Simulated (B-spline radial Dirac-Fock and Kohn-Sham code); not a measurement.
# Auger decay of the M4 hole in Md⁺

System: the Md⁺ ion in the configuration 1s2 2s2 2p6 3s2 3p6 3d10 4s2 4p6 4d10 4f14 5s2 5p6 5d10 5f13 6s2 6p6 7s1.

The computed values come from a radial atomic solver: one-electron (LDA, Dirac) transition rates at Dirac-Fock energies. Kinetic energies are configuration averages from the vacuum level; the two-hole energies are estimated from single-hole states.

```
transition  kinetic energy (eV)  width (meV)  share (%)
   M4-M5O4                79.35          210        4.5
   M4-M5O6                238.8          218        4.7
   M4-N1N4               1702.5          121        2.6
   M4-N2N4               1910.9          109        2.3
   M4-N1N6                    –         81.6        1.8
   M4-N3N4               2305.2          199        4.3
   M4-N2N6                    –         71.1        1.5
   M4-N4N4               2623.4          189        4.1
   M4-N4N5               2693.4          364        7.8
   M4-N4N6                    –          238        5.1
   M4-N4N7                    –          276        5.9
   M4-N5N6                    –          291        6.3
   M4-N6N6                    –          289        6.2
   M4-N4O5               3604.9         75.6        1.6
   M4-N6N7                    –          821       17.6
   M4-N6O7                    –         82.4        1.8
```

A dash stands for an energy that rests on an unreliable hole state.

The listed channels hold 78 % of the non-radiative rate. Summed by principal shells, of 4.65 eV in all: MNN 69.0 %, MNO 18.5 %, MMO 10.4 %, MOO 1.3 %, MNP 0.6 %, MMP 0.2 %.
